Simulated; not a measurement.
Reactions of Cl₂FH₃SiSn, SMILES `[F][Sn]([SiH3])([Cl])[Cl]`.

Computed with an electronic-structure code on PBE0-D4/def2-TZVP structures; ΔE is electronic, products minus reactants. CBS: MP2 limit from def2 TZ/QZ plus the TZ coupled-cluster correction, frozen cores. This one scheme is used for every species. DFT in def2-TZVPP. B3LYP here is the variant with VWN-RPA as its local correlation; programs differ in this. Open shells (•) are unrestricted, without spin–orbit coupling. def2 core potentials past Kr. For Br, Sn outer-core shells are correlated without core-valence functions, which leaves a few kJ/mol of doubt a bond. Scalar relativity is left out up to krypton. One conformer a species, not always the lowest.

```json
{"reaction": "`[F][Sn]([SiH3])([Cl])[Cl]` + H–F → `[F][Sn]([F])([Cl])[Cl]` + SiH₄", "CCSD(T)/CBS(def2) (kJ/mol)": "10"}
{"reaction": "`[F][Sn]([SiH3])([Cl])[Cl]` + NH₃ → `[NH2][Sn]([F])([Cl])[Cl]` + SiH₄", "CCSD(T)/CBS(def2) (kJ/mol)": "40"}
{"reaction": "`[F][Sn]([SiH3])([Cl])[Cl]` + `OC1=CC1` → `[SiH3]OC1=CC1` + `[F][SnH]([Cl])[Cl]`", "CCSD(T)/CBS(def2) (kJ/mol)": "-36"}
{"reaction": "`[F][Sn]([SiH3])([Cl])[Cl]` + `C=CC=C` → `C=CC(=C)[SiH3]` + `[F][SnH]([Cl])[Cl]`", "CCSD(T)/CBS(def2) (kJ/mol)": "50"}
{"reaction": "`[F][Sn]([SiH3])([Cl])[Cl]` + H–F → `[F][Sn]([F])([SiH3])[Cl]` + HCl", "CCSD(T)/CBS(def2) (kJ/mol)": "?"}
{"reaction": "`[F][Sn]([SiH3])([Cl])[Cl]` + HBr → `[F][Sn]([Cl])([Cl])[Br]` + SiH₄", "CCSD(T)/CBS(def2) (kJ/mol)": "-48"}
{"reaction": "`[F][Sn]([SiH3])([Cl])[Cl]` + H₂ → `[F][SnH]([SiH3])[Cl]` + HCl", "CCSD(T)/CBS(def2) (kJ/mol)": "78"}
{"reaction": "`[F][Sn]([SiH3])([Cl])[Cl]` → `[SiH3]`• + `[F][Sn]([Cl])[Cl]`•", "CCSD(T)/CBS(def2) (kJ/mol)": "?"}
{"reaction": "`[F][Sn]([SiH3])([Cl])[Cl]` + HCl → `[SiH3][Sn]([Cl])([Cl])[Cl]` + H–F", "CCSD(T)/CBS(def2) (kJ/mol)": "?"}
{"reaction": "`[F][Sn]([SiH3])([Cl])[Cl]` + `C#N` → `N#[C][Sn]([F])([Cl])[Cl]` + SiH₄", "CCSD(T)/CBS(def2) (kJ/mol)": "49"}
```

(1) Fill in the missing values. (Estimate.)

Largest T1 diagnostic: 0.016, for `[F][Sn]([Cl])[Cl]`•.

Results:

(1) Computed: `[F][Sn]([SiH3])([Cl])[Cl]` + H–F → `[F][Sn]([F])([SiH3])[Cl]` + HCl: +35.7 kJ/mol; `[F][Sn]([SiH3])([Cl])[Cl]` → `[SiH3]`• + `[F][Sn]([Cl])[Cl]`•: +295.5 kJ/mol; `[F][Sn]([SiH3])([Cl])[Cl]` + HCl → `[SiH3][Sn]([Cl])([Cl])[Cl]` + H–F: -36.6 kJ/mol.

Wall-clock times of runs on species here (2 to 13 atoms): PBE0-D4/def2-TZVPP single point (22 runs), 0.05 to 7 s each; PBE0-D4/def2-TZVP relaxation (22 runs), 0.15 s to 2.3 min each; CCSD(T)/def2-TZVPP single point (22 runs), 0.1 s to 4.4 min each; PBE0-D4/def2-TZVP vibrational analysis (21 runs), 0.15 s to 2.7 min each. They ran on 2 to 4 threads of various AMD EPYC, Arm Neoverse and Intel Xeon processors (where recorded). Some hosts were shared, and the program was a development build.
